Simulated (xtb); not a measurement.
xtb input (GFN2-xTB):

```bash
xtb mol.xyz --gfn 2 --ohess tight --chrg 0 --uhf 1
```
mol.xyz:
```
9

C      1.62114646    -0.01837934    -0.00726265
C      0.18835743     0.06251727     0.16271880
C     -0.94142204     0.63685777     0.49608541
C     -0.98125622    -0.61735480    -0.25069289
H      1.92455687    -0.04608771    -1.05977525
H      2.10969760     0.80914874     0.49547069
H     -1.40830071     1.43448050     0.93882426
H     -1.22041742    -1.50746998     0.35272375
H     -1.34114845    -0.63466386    -1.27116047
```

Output:

```
           -------------------------------------------------
          |                Calculation Setup                |
           -------------------------------------------------

           -------------------------------------------------
          |                 G F N 2 - x T B                 |
           -------------------------------------------------

        Reference                      10.1021/acs.jctc.8b01176
      * Hamiltonian:
        H0-scaling (s, p, d)           1.850000    2.230000    2.230000
        zeta-weighting                 0.500000
      * Dispersion:
        s8                             2.700000
        a1                             0.520000
        a2                             5.000000
        s9                             5.000000
      * Repulsion:
        kExp                           1.500000    1.000000
        rExp                           1.000000
      * Coulomb:
        alpha                          2.000000
        third order                    shell-resolved
        anisotropic                    true
        a3                             3.000000
        a5                             4.000000
        cn-shift                       1.200000
        cn-exp                         4.000000
        max-rad                        5.000000

          ...................................................
          :                      SETUP                      :
          :.................................................:
          :  # basis functions                  21          :
          :  # atomic orbitals                  21          :
          :  # shells                           13          :
          :  # electrons                        21          :
          :  max. iterations                   250          :
          :  Hamiltonian                  GFN2-xTB          :
          :  restarted?                      false          :
          :  GBSA solvation                  false          :
          :  PC potential                    false          :
          :  electronic temp.          300.0000000     K    :
          :  accuracy                    1.0000000          :
          :  -> integral cutoff          0.2500000E+02      :
          :  -> integral neglect         0.1000000E-07      :
          :  -> SCF convergence          0.1000000E-05 Eh   :
          :  -> wf. convergence          0.1000000E-03 e    :
          :  Broyden damping             0.4000000          :
          :  net charge                          0          :
          :  unpaired electrons                  1          :
          ...................................................

 iter      E             dE          RMSdq      gap      omega  full diag
   1    -11.1289026 -0.111289E+02  0.413E+00    4.19       0.0  T
   2    -11.1367009 -0.779833E-02  0.263E+00    3.58       1.0  T
   3    -11.0989797  0.377212E-01  0.218E+00    4.16       1.0  T
   4    -11.1446833 -0.457036E-01  0.601E-01    3.75       1.0  T
   5    -11.1468057 -0.212243E-02  0.205E-01    3.74       1.0  T
   6    -11.1470555 -0.249813E-03  0.495E-02    3.79       1.0  T
[...]

     #   Z          #   Z                                           value/Å
     1   6 C        2   6 C                                       1.3419348
Molecule has the following symmetry elements: (sigma)
It seems to be the Cs point group
     2   6 C        3   6 C                                       1.3586377
     3   6 C        4   6 C                                       1.4797251 (max)
     1   6 C        5   1 H                                       1.0762236
     1   6 C        6   1 H                                       1.0764325
     3   6 C        7   1 H                                       1.0600464 (min)
     4   6 C        8   1 H                                       1.0866730
     4   6 C        9   1 H                                       1.0867554

 * 2 distinct bonds (by element types)

   Z      Z             #   av. dist./Å        max./Å        min./Å
   1 H    6 C           5     1.0772262     1.0867554     1.0600464
   6 C    6 C           3     1.3934325     1.4797251     1.3419348

           -------------------------------------------------
          |               Frequency Printout                |
           -------------------------------------------------
 projected vibrational frequencies (cm⁻¹)
eigval :       -0.00    -0.00    -0.00     0.00     0.00     0.00
eigval :      298.26   339.04   351.95   538.53   763.56   797.89
eigval :      896.15   942.53   980.47   999.63  1038.43  1155.78
eigval :     1222.86  1417.31  1451.57  1739.78  2970.46  2995.89
eigval :     3098.27  3125.29  3247.32
 reduced masses (amu)
   1:  9.38   2:  9.48   3: 10.46   4: 10.80   5: 10.90   6:  7.98   7:  2.78   8:  7.94
   9:  8.50  10:  2.69  11:  3.66  12:  8.78  13:  3.34  14:  2.51  15:  4.05  16:  5.77
  17:  3.92  18: 10.46  19:  9.56  20:  2.90  21:  2.62  22: 11.72  23:  2.06  24:  1.43
  25:  1.46  26:  2.10  27:  1.99
 IR intensities (km·mol⁻¹)
   1:  0.08   2:  0.02   3:  0.02   4:  0.00   5:  0.01   6:  0.03   7: 13.63   8:  0.09
   9:  1.80  10:  5.28  11: 32.24  12:  0.28  13:  2.85  14:  0.05  15:  0.44  16:  0.01
  17: 15.37  18: 31.70  19:  0.40  20:  0.13  21:  0.55  22:  6.76  23: 39.96  24: 42.73
  25:  9.84  26: 31.74  27:  8.20
 Raman intensities (Ä⁴*amu⁻¹)
   1:  0.00   2:  0.00   3:  0.00   4:  0.00   5:  0.00   6:  0.00   7:  0.00   8:  0.00
   9:  0.00  10:  0.00  11:  0.00  12:  0.00  13:  0.00  14:  0.00  15:  0.00  16:  0.00
  17:  0.00  18:  0.00  19:  0.00  20:  0.00  21:  0.00  22:  0.00  23:  0.00  24:  0.00
  25:  0.00  26:  0.00  27:  0.00
 output can be read by thermo (or use thermo option).
 writing <g98.out> molden fake output.
 recommended (thermochemical) frequency scaling factor: 1.0
           -------------------------------------------------
          |             Thermodynamic Functions             |
           -------------------------------------------------

cs  symmetry found (for desy threshold:  0.10E+00) used in thermo

          ...................................................
          :                      SETUP                      :
          :.................................................:
          :  # frequencies                          21      :
          :  # imaginary freq.                       0      :
          :  linear?                             false      :
          :  only rotor calc.                    false      :
          :  symmetry                               cs      :
          :  rotational number                       1      :
          :  scaling factor                  1.0000000      :
          :  rotor cutoff                   50.0000000 cm⁻¹ :
          :  imag. cutoff                  -20.0000000 cm⁻¹ :
          :.................................................:

    mode    ω/cm⁻¹     T·S(HO)/kcal·mol⁻¹    T·S(FR)/kcal·mol⁻¹   T·S(vib)
   ------------------------------------------------------------------------
       1    298.26    -0.42536 ( 99.92%)    -0.52721 (  0.08%)    -0.42544
   ------------------------------------------------------------------------

   temp. (K)  partition function   enthalpy   heat capacity  entropy
                                   cal/mol     cal/K/mol   cal/K/mol   J/K/mol
 298.15  VIB   2.39                 1116.928     10.087      5.475
         ROT  0.287E+05              888.752      2.981     23.381
Note: The following floating-point exceptions are signalling: IEEE_UNDERFLOW_FLAG IEEE_DENORMAL
normal termination of xtb
         INT  0.686E+05             2005.680     13.068     28.857
         TR   0.374E+27             1481.254      4.968     37.813
         TOT                        3486.9343    18.0361    66.6698   278.9465

       T/K    H(0)-H(T)+PV         H(T)/Eh          T*S/Eh         G(T)/Eh
   ------------------------------------------------------------------------
    298.15    0.555678E-02    0.747469E-01    0.316770E-01    0.430699E-01
   ------------------------------------------------------------------------

         :::::::::::::::::::::::::::::::::::::::::::::::::::::
         ::                  THERMODYNAMIC                  ::
         :::::::::::::::::::::::::::::::::::::::::::::::::::::
         :: total free energy         -10.916077063540 Eh   ::
         ::.................................................::
         :: total energy              -10.959146997109 Eh   ::
         :: zero point energy           0.069190131498 Eh   ::
         :: G(RRHO) w/o ZPVE           -0.026120197929 Eh   ::
         :: G(RRHO) contrib.            0.043069933569 Eh   ::
         :::::::::::::::::::::::::::::::::::::::::::::::::::::

optimized geometry written to: xtbopt.xyz

           -------------------------------------------------
          | TOTAL ENERGY              -10.959146997109 Eh   |
          | TOTAL ENTHALPY            -10.884400082133 Eh   |
          | TOTAL FREE ENERGY         -10.916077063540 Eh   |
          | GRADIENT NORM               0.000444760424 Eh/α |
          | HOMO-LUMO GAP               4.515871291306 eV   |
           -------------------------------------------------

------------------------------------------------------------------------
------------------------------------------------------------------------
 total:
 SCF:
 ANC optimizer:
 analytical hessian:
```
